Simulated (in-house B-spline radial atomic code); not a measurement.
Radial electron density of Mt⁸⁺, [Rn] 5f14 6d1. Computed with an all-electron radial atomic-structure program (B-spline basis): Dirac-Kohn-Sham PBE0, spherical fractional occupations, exact exchange averaged over the configuration, Fermi nucleus of rms radius 6.01962 fm.

Columns: r (bohr), 4πr²n(r) (electrons per bohr), bar.

```
0.000183    7.626 ##
0.000228    10.43 ##
0.000284    14.05 ###
0.000354    18.69 ####
0.000441    24.56 #####
0.000548    31.85 ######
0.000683    41.03 ########
 0.00085    52.21 ###########
 0.00106     65.8 #############
 0.00132     81.7 ################
 0.00164    99.68 ####################
 0.00204    119.5 ########################
 0.00254    140.3 ############################
 0.00316    160.2 ################################
 0.00393    177.2 ####################################
  0.0049    188.8 ######################################
  0.0061    192.6 #######################################
 0.00759    188.1 ######################################
 0.00945    177.3 ####################################
  0.0118    165.9 #################################
  0.0146    162.3 #################################
  0.0182    172.5 ###################################
  0.0227    194.7 #######################################
  0.0282    215.3 ###########################################
  0.0351    217.7 ############################################
  0.0437    199.1 ########################################
  0.0544    181.6 #####################################
  0.0678    191.8 #######################################
  0.0844    217.9 ############################################
   0.105    214.3 ###########################################
   0.131      173 ###################################
   0.163    151.7 ###############################
   0.203    168.6 ##################################
   0.252    161.3 #################################
   0.314    108.5 ######################
   0.391    71.05 ##############
   0.486     68.6 ##############
   0.605    63.79 #############
   0.753    46.24 #########
   0.938    29.42 ######
    1.17    16.95 ###
    1.45     7.95 ##
    1.81    2.544 #
    2.25   0.5458 
     2.8  0.07142 
    3.49 0.004964 
    4.34 0.0001591 
    5.41 1.662e-06
```

On this grid the curve has 4 maxima, near 0.0061, 0.0351, 0.0844, 0.203 bohr.

The 6p1/2 radial function P(r) = rR(r), positive near the nucleus, with its small component Q(r) (sign convention: Q ≈ (P' + κP/r)/2c):

| r (bohr) | P | Q |
| --- | --- | --- |
| 0.000183 | 0.0089 | 0.02223 |
| 0.000284 | 0.0137 | 0.02966 |
| 0.000441 | 0.01978 | 0.03887 |
| 0.000683 | 0.02778 | 0.05008 |
| 0.00106 | 0.03883 | 0.06351 |
| 0.00164 | 0.05441 | 0.07865 |
| 0.00254 | 0.07702 | 0.09427 |
| 0.00393 | 0.1096 | 0.1072 |
| 0.0061 | 0.1549 | 0.1118 |
| 0.00945 | 0.2088 | 0.09945 |
| 0.0146 | 0.2496 | 0.06236 |
| 0.0227 | 0.2211 | 0.001879 |
| 0.0351 | 0.04704 | -0.05293 |
| 0.0544 | -0.2428 | -0.05426 |
| 0.0844 | -0.3063 | 0.007826 |
| 0.131 | 0.1804 | 0.04356 |
| 0.203 | 0.4296 | -0.00616 |
| 0.314 | -0.3853 | -0.0284 |
| 0.486 | -0.4585 | 0.01262 |
| 0.753 | 0.8495 | 0.01614 |
| 1.17 | 1.064 | -0.0007406 |
| 1.81 | 0.3351 | -0.002113 |
| 2.8 | 0.02547 | -0.0002305 |

Time and hardware: the run behind this took 3.2 s of wall time on one thread (processor not recorded).
